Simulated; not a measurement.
Consider the substitution at a C–Si bond: `O[SiH](O)C[SiH](Cl)Cl` + NH₃ → `NC[SiH](Cl)Cl` + `O[SiH2]O`.

Computed with an electronic-structure code on PBE0-D4/def2-TZVP structures; ΔE is electronic, products minus reactants. CCSD(T)/CBS adds triple-zeta CCSD(T) − MP2 to the extrapolated MP2 energy (def2 sets, frozen cores). This one scheme is used for every species. DFT in def2-TZVPP. B3LYP here is the variant with VWN-RPA as its local correlation; programs differ in this. Each species was taken in one conformer, which may not be the lowest.

| level | ΔE (kcal/mol) |
| --- | --- |
| r2SCAN-D4 | 29.2 |
| ωB97M-V | 29.1 |
| B2PLYP | 27.0 |
| PBE0 | 26.9 |
| B3LYP | 25.1 |
| MP2/def2-QZVPP | 30.4 |
| HF/CBS(def2) | 24.9 |
| MP2/CBS(def2) | 30.6 |

(1) What does CCSD(T)/CBS give? (Estimate.)

Largest T1 diagnostic among the species: 0.011.

Results:

(1) The calculation gave: +29.3 kcal/mol. The listed levels differ from it by -0.1, -0.2, -2.3, -2.4, -4.2, 1.1, -4.4, 1.3 kcal/mol.

The D4 term adds +2.8 kcal/mol with B3LYP and +1.6 kcal/mol with PBE0; it sums over pairs of atoms, weighted by their polarisabilities, and B3LYP, whose exchange is more repulsive, gets the larger term. In def2-TZVPP, CCSD(T) changes the Hartree–Fock value by +3.8 kcal/mol (the triples alone add +0.5 kcal/mol) and MP2 changes it by +5.2 kcal/mol.

CCSD(T)/CBS has its own doubt, a few kJ/mol and more with outer-core shells, so smaller differences from it don't rank the levels.

Wall-clock times of runs on species here (4 to 13 atoms): B97M-V/def2-TZVPP single point (2 runs), 1.2 to 3.2 s each on 2 to 4 threads; PBE0-D4/def2-TZVP relaxation (4 runs), 2.4 to 97 s each on 2 to 4 threads, plus one NVIDIA H100 GPU for one of the runs. They ran on AMD EPYC 7R13 or Arm Neoverse V1. The hosts and some GPUs were shared with other jobs. The program was a development build.
